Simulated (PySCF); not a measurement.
# Spin-rotation constants: fac-Mn(CN)(CO)3(dadH) (SMILES N#[C][Mn]1(<-[C-]#[O+])(<-[C-]#[O+])(<-[C-]#[O+])<-[NH]=CC=[NH]->1)

Geometry (Å), atoms numbered from 1 in this order:
```xyz
17

Mn   -0.485   -0.486   -0.172
C    -0.544   -0.557    1.773
N    -0.479   -0.498    2.914
C    -0.601   -0.587   -1.955
O    -0.690   -0.663   -3.092
N     1.442   -0.290   -0.051
C     1.916    0.916    0.089
C     0.916    1.915    0.096
N    -0.290    1.440   -0.041
H     2.157   -1.022   -0.049
H     2.973    1.135    0.192
H     1.134    2.972    0.203
H    -1.024    2.154   -0.030
C    -2.272   -0.407   -0.023
O    -3.409   -0.336    0.098
C    -0.405   -2.274   -0.035
O    -0.339   -3.412    0.081
```

Theory: GIAO PBE/def2-SVP (def2-TZVP on Mn) magnetisability, rotational g tensor and spin-rotation constants, non-relativistic, gas phase in PySCF. Geometry: GFN2-xTB.

(1) Give the nuclear spin-rotation constants along the inertial axes (H = +C I·J) beside the isotropic shieldings.

Results:

(1) Rotational constants 0.8245, 0.7327, 0.6464 GHz. A star marks the isotopologue with that one atom substituted, in its own axes.
```csv
atom,isotope,Caa (kHz),Cbb (kHz),Ccc (kHz),mean (kHz),σ (ppm)
Mn1,55Mn,4.592,4.254,4.338,4.394,-2064.8
N3,14N,0.192,0.023,0.147,0.121,-46.1
N6,14N,0.148,0.026,0.173,0.116,-41.5
N9,14N,0.148,0.026,0.173,0.116,-41.7
H10,1H,-0.090,-0.091,0.116,-0.022,20.4
H11,1H,0.030,-0.083,-0.013,-0.022,23.6
H12,1H,0.030,-0.083,-0.012,-0.022,23.6
H13,1H,-0.090,-0.091,0.116,-0.022,20.4
C2,13C*,0.294,0.040,0.279,0.204,77.5
C4,13C*,0.436,0.056,0.371,0.288,1.6
O5,17O*,-0.358,-0.062,-0.324,-0.248,-22.6
C7,13C*,0.318,0.117,0.292,0.242,41.2
C14,13C*,0.305,0.410,0.213,0.309,-15.5
O15,17O*,-0.253,-0.354,-0.199,-0.268,-52.6
```
For the geometry as given, no vibrational averaging.

The PySCF run behind this (17 atoms in its input) needed 8.5 min of wall time on one thread of Intel Xeon at 2.5 GHz, with a peak memory of 1.4 GiB. The host was shared, so the time is rough.
